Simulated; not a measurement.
Molecular dynamics of C$_{2}$H$_{9}$BS

input.yaml

```yaml
crystal:
  periodic: [false, false, false]
  atoms:
    - { symbol: B, position_ang: [0.0363, -0.1277, 0.1598] }
    - { symbol: H, position_ang: [-0.1415, -1.4488, 0.8791] }
    - { symbol: C, position_ang: [-0.0523, -0.3842, -1.4026] }
    - { symbol: C, position_ang: [1.2092, 0.6733, 0.8613] }
    - { symbol: H, position_ang: [-0.9048, -0.8521, 1.0342] }
    - { symbol: S, position_ang: [-1.8919, 0.644, 0.9039] }
    - { symbol: H, position_ang: [-0.142, 0.5527, -1.9497] }
    - { symbol: H, position_ang: [0.8471, -0.8721, -1.775] }
    - { symbol: H, position_ang: [-0.8967, -1.006, -1.6938] }
    - { symbol: H, position_ang: [1.0715, 0.7673, 1.9358] }
    - { symbol: H, position_ang: [2.1772, 0.2026, 0.6981] }
    - { symbol: H, position_ang: [1.2835, 1.6838, 0.4637] }
    - { symbol: H, position_ang: [-2.5957, 0.1674, -0.1149] }
magnetization:
  spin_polarized: true
basis:
  gaussian: { orbitals: STO-3G }
hamiltonian:
  xc: { name: BHLYP }
  dispersion: d4
md:
  timestep: 0.5
  n_steps: 150
  ensemble: nve
  temperature: 1000.0
  initial_velocities: maxwell_boltzmann
  seed: 904702
```

Launched with:

```bash
$ dft run input.yaml --threads 1 --pin off --max-ram 2048MiB --backend cpu --events-out ev --progress --plain --runs-dir out
```

It starts from a rough guess of a transition structure, not a stationary point.

Output, in part (step lines, the closing report, with atoms numbered from 0):

```
md step     0: t =     0.00 fs  T =  1000.0 K  F+E_penalty+E_count = -13574.79347843 eV  E_kin = 1.421860 eV  conserved = -13573.37161844 eV  (22 SCF iters)
[... lines left out ...]
Total energy: -13575.21267525 eV, -498.8798642058 hartree
Atom 0 at     0.423920    -0.420922     0.180252 Å, force    -0.857052     3.422502    -1.181634 eV/Å
Atom 1 at     0.421244    -1.408290     0.694342 Å, force     0.391858    -1.837098     1.054852 eV/Å
Atom 2 at     0.142687    -0.433508    -1.430473 Å, force     1.274588     0.512912     0.802875 eV/Å
Atom 3 at     1.183780     0.900666     0.818975 Å, force    -0.187193    -2.569447    -0.874867 eV/Å
Atom 4 at    -1.143093    -0.488912     0.962012 Å, force    -2.633704     2.219060     0.175542 eV/Å
Atom 5 at    -2.160522     0.603482     0.937441 Å, force     1.849180    -2.754483     0.272651 eV/Å
Atom 6 at     0.115313     0.548147    -1.925552 Å, force    -0.224572    -0.200209     0.502964 eV/Å
Atom 7 at     1.109251    -0.851310    -1.728765 Å, force     0.114036    -0.191306    -0.484017 eV/Å
Atom 8 at    -0.607876    -1.069663    -1.911719 Å, force    -0.088471     0.008680     0.831523 eV/Å
Atom 9 at     1.474999     0.994839     1.879335 Å, force    -0.806254    -0.495316    -0.457730 eV/Å
Atom 10 at     2.086583     0.568480     0.302311 Å, force     1.055400     1.102123    -0.100879 eV/Å
Atom 11 at     0.863729     1.866374     0.436752 Å, force     0.121582    -0.043035    -0.208989 eV/Å
Atom 12 at    -1.255308     1.346728     0.319109 Å, force    -0.009398     0.825615    -0.332290 eV/Å
Dipole moment:     0.067517     0.073065    -0.058357 e Å
```

The steps, from the saved trajectory:

| time (fs) | T (K) | potential energy less start (eV) | conserved less start (meV/atom) |
| --- | --- | --- | --- |
| 0 | 1000 | 0.000 | 0.00 |
| 2.5 | 656 | 0.498 | 0.61 |
| 5 | 718 | 0.408 | 0.48 |
| 7.5 | 1054 | -0.075 | 0.11 |
| 10 | 948 | 0.079 | 0.43 |
| 12.5 | 988 | 0.023 | 0.43 |
| 15 | 1439 | -0.626 | -0.10 |
| 17.5 | 1489 | -0.692 | 0.33 |
| 20 | 1657 | -0.933 | 0.07 |
| 22.5 | 1917 | -1.302 | 0.14 |
| 25 | 1951 | -1.346 | 0.46 |
| 27.5 | 1780 | -1.107 | 0.13 |
| 30 | 1453 | -0.639 | 0.45 |
| 32.5 | 1390 | -0.551 | 0.32 |
| 35 | 1498 | -0.709 | -0.03 |
| 37.5 | 1613 | -0.870 | 0.09 |
| 40 | 1474 | -0.668 | 0.43 |
| 42.5 | 1424 | -0.599 | 0.21 |
| 45 | 1751 | -1.065 | 0.17 |
| 47.5 | 1818 | -1.157 | 0.46 |
| 50 | 1658 | -0.935 | 0.11 |
| 52.5 | 1401 | -0.566 | 0.26 |
| 55 | 1390 | -0.547 | 0.58 |
| 57.5 | 1734 | -1.048 | -0.31 |
| 60 | 1179 | -0.247 | 0.53 |
| 62.5 | 1220 | -0.307 | 0.39 |
| 65 | 1315 | -0.443 | 0.35 |
| 67.5 | 1615 | -0.875 | -0.08 |
| 70 | 1312 | -0.437 | 0.50 |
| 72.5 | 1265 | -0.373 | 0.31 |
| 75 | 1295 | -0.419 | 0.00 |

All steps were run. The conserved energy stayed within 0.71 meV per atom of its start (net change -0.0011 meV per atom), so the integration is sound. The kinetic energy rose, since the run started high on the potential surface and went downhill. It ends in pieces (C2H7B + H2S), so much of that is their flight and rotation, not heat. A run of 0.075 ps of so small a system gives no equilibrium averages. The orbitals were unrestricted but ended closed-shell. Limits of this set-up: minimal basis.

The planned step would form B1–S6, H2–H5 and break B1–H2, H5–S6. These pairs go: B1–S6 2.21 → 2.88 Å, H2–H5 0.98 → 1.83 Å, B1–H2 1.51 → 1.11 Å, H5–S6 1.80 → 1.49 Å. In the last frame they stand as before the step (other bonds may differ from the relaxed reactants and products). It ends as C2H7B + H2S. Pairs count as bonded within 1.25 times the sum of covalent radii (0.12 Å more for H–H).

Last frame:

```xyz
13
Properties=species:S:1:pos:R:3
B 0.424 -0.421 0.180
H 0.421 -1.408 0.694
C 0.143 -0.433 -1.431
C 1.184 0.901 0.819
H -1.143 -0.489 0.962
S -2.160 0.604 0.937
H 0.115 0.548 -1.926
H 1.109 -0.851 -1.729
H -0.608 -1.070 -1.912
H 1.475 0.995 1.879
H 2.087 0.569 0.302
H 0.864 1.866 0.437
H -1.255 1.347 0.319
```

The run took 5.1 min on 1 thread of Intel(R) Xeon(R) 6975P-C (Granite Rapids) (shared host), peak memory 0.14 GiB.
